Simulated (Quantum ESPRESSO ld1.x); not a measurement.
Results of a calculation; reference values are marked as such.
Pr39+, configuration [Ar] 3d2. Level of theory: Dirac Kohn-Sham, relativistic LDA (MacDonald-Vosko exchange, VWN5 correlation), spin-unpolarised, spherical densities, point nucleus; open shells are shared between the two j in proportion to 2j + 1 (ld1.x of Quantum ESPRESSO 7.5).

Normalised radial functions P(r) = r R(r) (large component), r in bohr:

r	3s1/2	3d3/2	4s1/2
0.002485	0.3995	0.0003	0.2410
0.003159	0.4743	0.0005	0.2861
0.004016	0.5559	0.0009	0.3352
0.005105	0.6404	0.0017	0.3860
0.006438	0.7182	0.0030	0.4326
0.008184	0.7840	0.0057	0.4717
0.0104	0.8185	0.0105	0.4915
0.01323	0.7996	0.0196	0.4786
0.01681	0.7007	0.0362	0.4166
0.0212	0.5043	0.0648	0.2951
0.02696	0.1809	0.1161	0.0964
0.03427	-0.2546	0.2033	-0.1691
0.04356	-0.7447	0.3450	-0.4631
0.05538	-1.1673	0.5625	-0.7053
0.06984	-1.3423	0.8598	-0.7794
0.08879	-1.1025	1.2529	-0.5771
0.1129	-0.3569	1.6866	-0.0589
0.1435	0.7422	2.0566	0.6209
0.1824	1.7801	2.2171	1.0874
0.2319	2.2684	2.0496	0.9131
0.2924	2.0191	1.5832	0.0334
0.3717	1.2764	0.9565	-1.1319
0.4726	0.5515	0.4259	-1.7413
0.6008	0.1515	0.1286	-1.4376
0.7637	0.0238	0.0237	-0.7076
0.9632	0.0021	0.0025	-0.2096
1.224	0.0001	0.0001	-0.0311
1.557	0.0000	0.0000	-0.0021

3s1/2: eigenvalue -3234.0 eV, 2 radial nodes at r = 0.0300, 0.123 bohr, <r> = 0.254 bohr, 90 % of the charge inside 0.370 bohr. 3d3/2: eigenvalue -2783.2 eV, 0 radial nodes, <r> = 0.219 bohr, 90 % of the charge inside 0.335 bohr. 4s1/2 (empty): eigenvalue -1648.5 eV, 3 radial nodes at r = 0.0296, 0.115, 0.294 bohr, <r> = 0.488 bohr, 90 % of the charge inside 0.687 bohr.

The run behind this took 0.93 s (wall time) on one thread (processor not recorded).
